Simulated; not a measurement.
Isolated molecules relaxed with PBE0-D4/def2-TZVP; ΔE leaves out vibrations. CBS: MP2 limit from def2 TZ/QZ plus the TZ coupled-cluster correction, frozen cores. DFT in def2-TZVPP. B3LYP here is the variant with VWN-RPA as its local correlation; programs differ in this. Each species was taken in one conformer, which may not be the lowest.

Reaction (redistribution): `FC(F)[SiH2][SiH3]` + `C[CH2][Al]([OH])[F]` → `[OH][Al]([F])[CH2][SiH3]` + `C[SiH2]C(F)F`

CCSD(T)/CBS gives -68.2 kJ/mol.

Another level gave -67.7 kJ/mol. Which?
A. PBE/def2-TZVPP
B. B2PLYP/def2-TZVPP
C. B3LYP-D4/def2-TZVPP
D. SCS-MP2/def2-TZVPP

B. B2PLYP -67.7, B3LYP-D4 -62.3, PBE -53.2, SCS-MP2/def2-TZVPP -72.7 kJ/mol.

Largest T1 diagnostic among the species: 0.013.

From PBE to PBE0 (25 % exact exchange), in def2-TZVPP and without D4, ΔE moves by −5.4 kJ/mol.

CCSD(T)/CBS has its own doubt, a few kJ/mol and more with outer-core shells, so smaller differences from it don't rank the levels.

Wall times of runs on species here (11 atoms): PBE0-D4/def2-TZVPP single point (4 runs), 2 to 3.4 s each; CCSD(T)/def2-TZVPP single point (4 runs), 82 s to 2.9 min each. They ran on 4 threads of various Arm Neoverse and Intel Xeon processors. The hosts were shared, so the times are rough. The program was a development build.
